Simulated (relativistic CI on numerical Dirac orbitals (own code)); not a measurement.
## Sensitivity of the levels of Np¹⁶⁺ to α

Calculated at this level of theory: Dirac-Coulomb-Breit CI, KLI orbitals optimised for each configuration, derivatives by finite differences, unscaled Slater integrals, QED left out (own radial code, finite nucleus).

CI space (outside the closed core [Kr] 4d10 4f14): 5s2 5p6 5d9, 5s2 5p6 5d8 5f, 5s2 5p5 5d10, 5s2 5p6 5d8 6s, 5s2 5p6 5d8 6p, 5s2 5p6 5d7 6s2, 5s 5p6 5d10, 5s2 5p5 5d9 5f. Levels of other configurations are missing.

With x = (α/α₀)² − 1 an excitation energy changes as ω = ω₀ + qx; K = 2q/ω₀ is the relative enhancement. Terms are leading LS components, so labels can repeat.

Lowest level 5s2 5p6 5d9 2D_5/2.

```tsv
Level	ω₀ (cm⁻¹)	q (cm⁻¹)	K
5s2 5p6 5d9 2D_3/2	78607	78400	1.99
5s2 5p6 5d8 6s 4F_9/2	697724	-367100	-1.05
5s2 5p6 5d8 6s 2F_7/2	710241	-359700	-1.01
5s2 5p6 5d8 6s 2D_5/2	717567	-366700	-1.02
5s2 5p6 5d8 6s 2D_3/2	722759	-362300	-1
5s2 5p6 5d8 6s 4P_1/2	752997	-359600	-0.955
5s2 5p6 5d8 6s 4F_7/2	776356	-289100	-0.745
5s2 5p6 5d8 6s 4F_5/2	777329	-288000	-0.741
5s2 5p6 5d8 6s 4P_3/2	792722	-289100	-0.729
5s2 5p6 5d8 6s 4P_5/2	794413	-286300	-0.721
5s2 5p6 5d8 6s 2P_3/2	803357	-284600	-0.708
5s2 5p6 5d8 6s 2G_9/2	805507	-290300	-0.721
5s2 5p6 5d8 6s 2G_7/2	807810	-287300	-0.711
```

At this charge energies of transitions that change n are usually good to better than 1 %, and those within a shell (Δn = 0) to a few per cent. Terms inside the open d or f shell come out too wide with unscaled integrals, by 10 to 20 % near the neutral atom and by less at high charge.
